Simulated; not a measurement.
Results of a calculation; reference values are marked as such.
Species: Fl13+. Configuration: [Rn] 5f14 6d1 (not the ground configuration). Code: a radial shooting solver on a logarithmic mesh with Libxc functionals. Model: scalar-relativistic Kohn-Sham, BLYP, spin-polarised, spherical densities, finite nucleus; open shells are filled with parallel spins first (spin-orbit coupling, left out, can overturn this in heavy ions); Fermi nuclear charge, rms radius 6.1 fm (estimated from 0.836 A^(1/3) + 0.57 fm).

Radial electron density D(r) = 4 pi r^2 rho(r):

r (bohr),D(r) (e/bohr),spin D(r)
0.0006788,52.60,-0.000100
0.0009054,69.61,-0.000130
0.001208,90.13,-0.000164
0.001611,113.6,-0.000198
0.002148,138.4,-0.000229
0.002865,161.3,-0.000250
0.003821,177.7,-0.000257
0.005097,182.8,-0.000257
0.006798,174.7,-0.000276
0.009067,158.9,-0.000343
0.01209,150.9,-0.000334
0.01613,168.3,0.000519
0.02151,209.9,0.00474
0.02869,240.1,0.0178
0.03827,222.9,0.0460
0.05145,190.2,0.0845
0.06862,212.9,0.0930
0.09153,239.7,0.0351
0.1221,189.7,-0.00406
0.1628,167.9,0.109
0.2172,186.4,0.143
0.2896,120.7,-0.00301
0.3863,76.76,0.226
0.5152,78.20,0.272
0.6872,52.57,-0.0313
0.9166,27.58,0.693
1.222,10.84,1.22
1.63,2.056,0.557
2.175,0.1438,0.0741
2.9,0.002834,0.00222

D(r) has 5 maxima, at r = 0.00494, 0.0301, 0.0886, 0.207, 0.476 bohr, and minima at 0.0118, 0.0536, 0.150, 0.393 bohr, inside which lie 1.77, 10.44, 30.27, 62.85 electrons.

Run time: the calculation behind this took 0.3 s on one thread (processor not recorded).
